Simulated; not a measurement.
Problem. These are the eigenvalues of the occupied orbitals of an atom or ion with whole-number occupations (eV). All-electron calculation, scalar-relativistic Kohn-Sham, BLYP, spin-polarised, spherical densities, finite nucleus; Fermi nuclear charge, rms radius of each element as measured or else 0.836 A^(1/3) + 0.57 fm. Program: a radial shooting solver on a logarithmic mesh with Libxc functionals.

| orbital | eigenvalue |
|---|---|
| 1s down | -146235.7 |
| 1s up | -146235.7 |
| 2s up | -28386.75 |
| 2s down | -28386.74 |
| 2p up | -22714.46 |
| 2p down | -22714.45 |
| 3s up | -7383.324 |
| 3s down | -7383.176 |
| 3p up | -5841.442 |
| 3p down | -5841.284 |
| 3d up | -4691.484 |
| 3d down | -4691.358 |
| 4s up | -1987.546 |
| 4s down | -1987.451 |
| 4p up | -1485.900 |
| 4p down | -1485.822 |
| 4d up | -1047.744 |
| 4d down | -1047.656 |
| 4f up | -607.4427 |
| 4f down | -607.3022 |
| 5s up | -468.6886 |
| 5s down | -468.2551 |
| 5p up | -307.2601 |
| 5p down | -306.7128 |
| 5d up | -156.5837 |
| 5d down | -155.9637 |
| 6s up | -76.8331 |
| 6s down | -76.3287 |
| 6p up | -40.2489 |
| 6p down | -39.9090 |
| 5f up | -20.4533 |
| 5f down | -19.8822 |

Which element is it, and in what charge state? The configuration may be excited. Open shells, if any, are filled with parallel spins first.

Solution. Z = 101, mendelevium, charge +2: Md2+ in [Rn] 5f13. The list shows which subshells hold electrons but not how many an open one holds; the 1s level, -5374.1 hartree, gives Z - s = 103.7 by -(Z - s)^2/2, which with screening and relativity narrows Z to a few neighbours, and the depths of the outer levels then fix element, charge and occupations together.

Timing: the run behind this took 0.42 s of wall time on one thread (processor not recorded).
